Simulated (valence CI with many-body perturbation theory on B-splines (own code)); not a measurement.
Forbidden lines of Db92+

Computed by valence CI with perturbative core correlation (CI+MBPT): three valence electrons over a frozen Dirac-Fock core [Ne], radial functions for each j: 11 s, 11 p, 9 d, 7 f, 5 g, 2 h, 1 i, with the one-electron correlation potential Σ1 (screened to all orders), the two-electron term Σ2, the three-electron term Σ3, Breit, model QED; selected single and double excitations, second order for the rest (own B-spline code, finite nucleus).

The last digits are not significant, and no measured levels were compared; by estimate large intervals hold to a few tenths of a per cent, small ones and those within an open d or f shell to about a per cent.

Lines 1 to 14 of 14 in falling wavelength, among levels below 5815.4 eV, chosen from the decays that carry over 1 % of a level's rate. Wavelengths and rates use the calculated energies. Electric multipoles are in the length gauge, E1 and E2 with the static RPA response of the core. Weak lines are less certain than strong ones. Lines between different terms over intervals too small for the method are left out, as are lines whose strength nearly cancels.

Levels are named by their leading jj configuration (3d3/2^4 stands for four electrons in 3d with j = 3/2), which in mixed levels can hold well under half, so a name can repeat and another be missing. Letters in brackets count levels of one name in rising energy.

| λ vac (nm) | Upper | Lower | Type | A (s⁻¹) | Branch % |
| --- | --- | --- | --- | --- | --- |
| 0.6042 | (3s 3p3/2 3d5/2) J=9/2 | (3s 3p1/2 3d5/2) J=7/2 | M1 | 3.81e+10 | 85.0 |
| 0.6042 | (3s 3p3/2 3d5/2) J=9/2 | (3s 3p1/2 3d5/2) J=7/2 | E2 | 1.97e+09 | 4.4 |
| 0.6030 | (3s 3p1/2 3p3/2) J=3/2 [a] | (3s 3p1/2^2) J=1/2 | M1 | 3.97e+10 | 6.7 |
| 0.5969 | (3s 3p3/2 3d5/2) J=9/2 | (3s 3p1/2 3d5/2) J=5/2 [a] | E2 | 3.76e+09 | 8.4 |
| 0.5944 | (3s 3p1/2 3p3/2) J=5/2 | (3s 3p1/2^2) J=1/2 | E2 | 5.06e+09 | 11.3 |
| 0.5879 | (3s^2 3p3/2) J=3/2 | (3s^2 3p1/2) J=1/2 | M1 | 3.83e+10 | 47.8 |
| 0.5879 | (3s^2 3p3/2) J=3/2 | (3s^2 3p1/2) J=1/2 | E2 | 6.24e+09 | 7.8 |
| 0.4616 | (3s 3p1/2 3d3/2) J=3/2 [a] | (3s^2 3p1/2) J=1/2 | E2 | 3.44e+09 | 3.0 |
| 0.4561 | (3s 3p1/2 3d3/2) J=5/2 | (3s^2 3p1/2) J=1/2 | E2 | 1.38e+10 | 17.9 |
| 0.4514 | (3p1/2^2 3d3/2) J=3/2 | (3s 3p1/2^2) J=1/2 | E2 | 2.14e+10 | 5.9 |
| 0.3912 | (3s 3p1/2 3d5/2) J=5/2 [b] | (3s^2 3p1/2) J=1/2 | E2 | 5.00e+10 | 2.6 |
| 0.3907 | (3s 3p1/2 3d5/2) J=3/2 | (3s^2 3p1/2) J=1/2 | E2 | 5.46e+10 | 1.4 |
| 0.3895 | (3p1/2^2 3d5/2) J=5/2 | (3s 3p1/2^2) J=1/2 | E2 | 4.31e+10 | 2.2 |
| 0.3892 | (3s 3p3/2 3d5/2) J=1/2 | (3s^2 3p3/2) J=3/2 | E2 | 5.45e+10 | 1.3 |

The run behind this took 76 s of wall time on one thread of Arm Neoverse V2. The host was shared with other jobs, which can slow a run.
